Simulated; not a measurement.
Values are calculated unless marked as measured or tabulated.
Task: These are the eigenvalues of the occupied orbitals of an atom or ion with whole-number occupations (hartree). Code: a radial shooting solver on a logarithmic mesh with Libxc functionals. Model: scalar-relativistic Kohn-Sham, SCAN, spin-unpolarised, spherical densities, finite nucleus; meta-GGA in the generalised Kohn-Sham scheme; Fermi nuclear charge, rms radius of each element as measured or else 0.836 A^(1/3) + 0.57 fm.

orbital  eigenvalue
1s        -5693.603
2s        -1146.018
2p        -915.3802
3s        -327.5194
3p        -264.8402
3d        -219.7816
4s        -115.1079
4p        -94.50776
4d        -77.13768
4f        -60.14472
5s        -52.16349
5p        -44.77299
5d        -37.85587

Which element is it, and in what charge state? The configuration may be excited.

Result: Z = 103, lawrencium, charge +33: Lr33+ in [Xe] 4f14 5d2. The list shows which subshells hold electrons but not how many an open one holds; the 1s level, -5693.6 hartree, gives Z - s = 106.7 by -(Z - s)^2/2, which with screening and relativity narrows Z to a few neighbours, and the depths of the outer levels then fix element, charge and occupations together.

The run behind this took 0.15 s on one thread (processor not recorded).
